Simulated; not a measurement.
Charge is removed step by step from the 6d down level of neutral copernicium, starting from [Rn] 5f14 6d(up 5, down 5) 7s2. Calculated with a radial shooting solver on a logarithmic mesh with Libxc functionals: scalar-relativistic Kohn-Sham, SCAN, spin-polarised, spherical densities, finite nucleus; meta-GGA in the generalised Kohn-Sham scheme; Fermi nuclear charge, rms radius 6.07 fm (estimated from 0.836 A^(1/3) + 0.57 fm).

| removed (e) | E - E(0) (eV) | eigenvalue (eV) | E minus straight line (eV) |
|---|---|---|---|
| 0 | 0.000 | -8.353 | 0.000 |
| 0.1 | 0.882 | -9.300 | -0.446 |
| 0.2 | 1.860 | -10.263 | -0.797 |
| 0.3 | 2.935 | -11.241 | -1.051 |
| 0.4 | 4.108 | -12.232 | -1.207 |
| 0.5 | 5.381 | -13.237 | -1.263 |
| 0.6 | 6.758 | -14.256 | -1.215 |
| 0.7 | 8.234 | -15.286 | -1.067 |
| 0.8 | 9.812 | -16.329 | -0.818 |
| 0.9 | 11.497 | -17.384 | -0.462 |
| 1 | 13.288 | -18.450 | 0.000 |

Removing the whole electron costs 13.288 eV by Delta-SCF, against 8.353 eV from minus the eigenvalue at the starting occupation. Slater's transition state (half an electron removed) gives 13.237 eV. Integrating minus the eigenvalue over the occupation (Janak's theorem) gives 13.292 eV. In this scalar-relativistic scheme the density is built from large components alone, so the theorem holds only approximately. The mean slope of the eigenvalue, de/dn, is 10.1 eV per electron.

Run times: 11 timed runs behind this took 0.44 s of wall time each, on one thread (processor not recorded).
